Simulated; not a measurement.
Results of a calculation; reference values are marked as such.
The radon ion Rn25+, 61 electrons, occupied as [Kr] 4d10 4f14 5s1 (the NIST ground configuration).

Level of theory: scalar-relativistic Kohn-Sham, PBE, spin-polarised, spherical densities, finite nucleus; open shells are filled with parallel spins first (spin-orbit coupling, left out, can overturn this in heavy ions); Fermi nuclear charge, rms radius 5.6915 fm (a radial shooting solver on a logarithmic mesh with Libxc functionals).

Energy parts (hartree):
part                       energy
total                 -23286.8629
kinetic                26714.3047
electron-nucleus      -56920.0602
Hartree                 7313.9102
exchange-correlation    -395.0176

Orbitals (lengths in bohr, moments of r in powers of bohr; <r^-3> diverges for s and p1/2; r(max) is where P^2 peaks):
orbital	occ.	eigenvalue (hartree)	<r^-3>	r(max)	<r^4>
1s up	1	-3646.507	-	0.009128	2.784e-07
1s down	1	-3646.494	-	0.009128	2.784e-07
2s up	1	-683.9340	-	0.05342	0.00003930
2s down	1	-683.9261	-	0.05342	0.00003930
2p up	3	-583.9428	35870	0.04489	0.00003369
2p down	3	-583.9352	35870	0.04489	0.00003369
3s up	1	-185.4788	-	0.1506	0.001392
3s down	1	-185.4710	-	0.1507	0.001392
3p up	3	-157.1692	8499	0.1517	0.001588
3p down	3	-157.1613	8498	0.1517	0.001588
3d up	5	-130.0542	1000.0	0.1237	0.001216
3d down	5	-130.0465	1000.0	0.1237	0.001216
4s up	1	-61.62056	-	0.3363	0.02857
4s down	1	-61.60449	-	0.3363	0.02853
4p up	3	-52.26534	2189	0.3559	0.03798
4p down	3	-52.24609	2191	0.3559	0.03788
4d up	5	-41.99037	233.8	0.3592	0.04716
4d down	5	-41.96683	234.2	0.3592	0.04696
4f up	7	-30.79970	51.53	0.3152	0.05382
4f down	7	-30.77373	51.66	0.3151	0.05341
5s up	1	-28.27137	-	0.6826	0.3962
5s down	0	-28.17689	-	0.6824	0.3959

The highest occupied level is 5s up at -769.30 eV. The electron density at the nucleus is 4.091e+06 e/bohr^3 (large components only). Summed over all electrons, <r^2> = 6.564 bohr^2, which gives a Langevin (diamagnetic) susceptibility term of -5.2 x 10^-6 cm^3/mol. For comparison, the ionisation energy in NIST's Atomic Spectra Database is 800 eV (theoretical). In exact Kohn-Sham theory the highest level is minus the ionisation energy, but local and semilocal functionals leave it too shallow, through self-interaction and a potential that decays too fast; potentials with the right tail come closer. Spin moment in Bohr magnetons: 1.

Timing: the run behind this took 0.21 s (wall time) on one thread (processor not recorded).
